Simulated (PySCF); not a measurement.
How PBE and PBE0 compare on the HOMO–LUMO gap of the Kohn–Sham levels of molecules with a metal or metalloid centre.

Values in eV, from PySCF. Where two bases are given, the first is that of PBE. PBE0 is a level with its own limits.

```json
[
 {"system": "C[CH2][GeH3] singlet", "basis": "def2-TZVP", "PBE": "7.19", "PBE0": "9.20", "PBE − PBE0": "-2.01"},
 {"system": "Br[SiH2]Br singlet", "basis": "def2-TZVP", "PBE": "5.76", "PBE0": "7.93", "PBE − PBE0": "-2.17"},
 {"system": "CO[SiH2][SiH2]c1ccco1 singlet", "basis": "def2-SVP", "PBE": "4.51", "PBE0": "6.41", "PBE − PBE0": "-1.90"},
 {"system": "CO[Si](OC)(OC)OC singlet", "basis": "def2-SVP", "PBE": "6.96", "PBE0": "9.57", "PBE − PBE0": "-2.62"},
 {"system": "BCCB(O)O singlet", "basis": "def2-TZVP", "PBE": "4.45", "PBE0": "6.88", "PBE − PBE0": "-2.43"},
 {"system": "F[SiH2]O[SiH3] singlet", "basis": "def2-TZVP", "PBE": "6.48", "PBE0": "8.80", "PBE − PBE0": "-2.32"},
 {"system": "CC(=O)[SiH2]c1ccccc1 singlet", "basis": "def2-SVP", "PBE": "3.06", "PBE0": "5.67", "PBE − PBE0": "-2.61"},
 {"system": "B/C=C\\[SeH] singlet", "basis": "def2-TZVP", "PBE": "2.78", "PBE0": "4.58", "PBE − PBE0": "-1.80"},
 {"system": "COC(=O)[SiH2][SiH2]S singlet", "basis": "def2-TZVP", "PBE": "4.07", "PBE0": "6.25", "PBE − PBE0": "-2.17"},
 {"system": "NC[SiH2]c1ccccc1 singlet", "basis": "def2-SVP", "PBE": "4.05", "PBE0": "6.42", "PBE − PBE0": "-2.37"},
 {"system": "O=C(O)C[SiH2]O[SiH3] singlet", "basis": "def2-TZVP", "PBE": "5.11", "PBE0": "7.70", "PBE − PBE0": "-2.59"},
 {"system": "[SiH3]O/C=[CH]\\[GeH3] singlet", "basis": "def2-TZVP", "PBE": "4.89", "PBE0": "6.94", "PBE − PBE0": "-2.05"},
 {"system": "[SiH3]/C=C\\Br singlet", "basis": "def2-TZVP", "PBE": "4.43", "PBE0": "6.47", "PBE − PBE0": "-2.04"},
 {"system": "S/C=[CH]\\[GeH3] singlet", "basis": "def2-TZVP", "PBE": "4.12", "PBE0": "6.08", "PBE − PBE0": "-1.96"},
 {"system": "C=Cc1cccc[c]1[GeH3] singlet", "basis": "def2-SVP", "PBE": "3.80", "PBE0": "5.60", "PBE − PBE0": "-1.80"},
 {"system": "C(=Cc1ccc[se]1)c1nccs1 singlet", "basis": "def2-SVP", "PBE": "2.32", "PBE0": "3.85", "PBE − PBE0": "-1.53"},
 {"system": "CO[SiH2][SiH2]C singlet", "basis": "def2-TZVP", "PBE": "5.29", "PBE0": "7.54", "PBE − PBE0": "-2.24"},
 {"system": "CC(C)(C)[SiH2][SiH2]C(F)(F)F singlet", "basis": "def2-SVP", "PBE": "5.42", "PBE0": "7.45", "PBE − PBE0": "-2.02"},
 {"system": "CC(=O)C[SiH2]O[SiH3] singlet", "basis": "def2-SVP", "PBE": "4.02", "PBE0": "6.76", "PBE − PBE0": "-2.74"},
 {"system": "Cc1cccc([Si](F)(F)F)c1 singlet", "basis": "def2-SVP", "PBE": "4.56", "PBE0": "6.40", "PBE − PBE0": "-1.85"},
 {"system": "C[Si](C)(C)[SiH2]C(F)(F)F singlet", "basis": "def2-SVP", "PBE": "6.01", "PBE0": "8.07", "PBE − PBE0": "-2.06"},
 {"system": "c1cc[se]c1 singlet", "basis": "def2-TZVP", "PBE": "4.38", "PBE0": "6.25", "PBE − PBE0": "-1.88"}
]
```

Q: What do these rows say about the size and sign of the difference from PBE0?

A: The mean difference from PBE0 is -2.14 eV (median -2.06) and the mean absolute one 2.14 eV (median 2.06); PBE lies above in 0 and below in 22 of 22 cases. It is closest for C(=Cc1ccc[se]1)c1nccs1 singlet (-1.53), C=Cc1cccc[c]1[GeH3] singlet (-1.80), B/C=C\[SeH] singlet (-1.80) and furthest off for CC(=O)C[SiH2]O[SiH3] singlet (-2.74), CO[Si](OC)(OC)OC singlet (-2.62), CC(=O)[SiH2]c1ccccc1 singlet (-2.61).
